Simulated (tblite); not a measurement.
Problem. Give a GFN2-xTB geometry of `CN1C[Si@@](N)(F)[SiH2]1`.

Solution. 
Z-matrix in Å and degrees, rows numbered from 1:
```
C 
N   1  1.4308
C   2  1.4618  1  117.52
Si  3  1.9318  2   96.17  1   178.49
N   4  1.7178  3  122.11  2   122.18
F   4  1.6258  3  108.96  2  -121.48
Si  2  1.7244  1  131.72  3   174.61
H   1  1.0970  2  111.03  3    60.80
H   1  1.0879  2  109.46  3  -179.35
H   1  1.0973  2  111.27  3   -59.35
H   3  1.0961  2  110.88  1    58.02
H   3  1.0964  2  110.31  1   -60.14
H   5  1.0073  4  119.20  3    93.51
H   5  1.0046  4  120.78  3   -51.37
H   7  1.4730  2  114.26  1   -57.89
H   7  1.4730  2  111.69  1    63.07
```

Si7 (SiH2 silicon) has angles from 77.0° to 122.1°. Si4 (fluorine-bound silicon) has angles from 76.1° to 126.1°. The 2 C–N bonds span 1.431 Å (C1–N2, drawn single) to 1.462 Å (N2–C3, drawn single), a spread of 0.031 Å. N5 (silicon-bound nitrogen) has angles 120.8°, 119.2° and 111.3°, sum 351.3°, 0.20 Å off the plane of its three neighbours.

The geometry is computed with GFN2-xTB (gas phase).

Point group: C1 (no symmetry element, even within 0.4 Å). Its GFN2-xTB frequencies are all real (lowest 68 cm⁻¹). The numbers are those of one conformer (C3–Si4–N5–H 94° and -51°).

On an Arm Neoverse N1 with one thread, on a shared host, this took 1.2 s wall. This is the geometry optimisation.
